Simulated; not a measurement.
Reactions of CH₆ClFSi₂, SMILES `C[Si](F)([SiH3])Cl`.

Calculated with an electronic-structure code (gas phase, PBE0-D4/def2-TZVP geometries, no zero-point term in ΔE). CCSD(T)/CBS is the MP2 limit (def2-TZVPP, def2-QZVPP) plus CCSD(T) − MP2 in def2-TZVPP, frozen cores. This one scheme is used for every species, atoms too. DFT in def2-TZVPP. No spin–orbit coupling; open shells (•) take unrestricted orbitals. Spin–orbit coupling would lower the free atoms: a little for F. Elements past krypton have def2 core potentials. Bonds to Ge, Te are less sure, by a few kJ/mol each and by 10 to 20 or more in all where they break to atoms, as the def2 sets lack core-valence functions. Scalar relativity is left out up to krypton. One conformer a species, not always the lowest.

| reaction | B2PLYP (kJ/mol) | HF/CBS(def2) (kJ/mol) | PBE-D4 (kJ/mol) | r2SCAN-D4 (kJ/mol) |
| --- | --- | --- | --- | --- |
| `C[Si](F)([SiH3])Cl` + `OB[SiH3]` → `[SiH3]BO[SiH3]` + `C[SiH](F)Cl` | -93 | -119 | -59 | -79 |
| `C[Si](F)([SiH3])Cl` + `OC[TeH]` → `[SiH3]OC[TeH]` + `C[SiH](F)Cl` | -95 | -113 | -65 | -83 |
| `C[Si](F)([SiH3])Cl` + H₂S → `C[Si](F)(S)Cl` + SiH₄ | -72 | -76 | -60 | -70 |
| `C[Si](F)([SiH3])Cl` → `FC([SiH3])([SiH3])Cl` | 429 | 443 | 414 | 431 |
| `C[Si](F)([SiH3])Cl` + `S[SiH](Cl)Cl` → `CS[SiH](Cl)Cl` + `F[SiH]([SiH3])Cl` | 63 | 60 | 61 | 66 |
| `C[Si](F)([SiH3])Cl` + H₂O → `C[Si](O)([SiH3])Cl` + H–F | 43 | 48 | 40 | 43 |
| `C[Si](F)([SiH3])Cl` → `F[Si]Cl` + `C[SiH3]` | 140 | 138 | 155 | 171 |
| `C[Si](F)([SiH3])Cl` → F• + `C[Si]([SiH3])Cl`• | 635 | 489 | 635 | 628 |
| `C[Si](F)([SiH3])Cl` + `[NH2][GeH2][B](O)O` → `N[Si](F)([SiH3])Cl` + `[CH3][GeH2][B](O)O` | -43 | -42 | -40 | -44 |
| `C[Si](F)([SiH3])Cl` → `C[SiH2][SiH](F)Cl` | 14 | 13 | 15 | 16 |

Give the CCSD(T)/CBS values in the same order. (Best estimate.)

The program gave: -88, -92, -70, 431, 63, 40, 155, 652, -44, 14 kJ/mol.

Largest T1 diagnostic: 0.014, for `OB[SiH3]`.

Wall times of runs on species here (2 to 12 atoms): PBE-D4/def2-TZVPP single point (23 runs), 0.2 to 10 s each; PBE0-D4/def2-TZVPP single point (23 runs), 0.15 to 9.5 s each; PBE0-D4/def2-TZVP relaxation (23 runs), 0.6 s to 3.1 min each; PBE0-D4/def2-TZVP vibrational analysis (21 runs), 0.8 s to 8.4 min each. They ran on 2 to 4 threads of various AMD EPYC, Arm Neoverse and Intel Xeon processors (where recorded). Some hosts were shared with other jobs. The program was a development build.
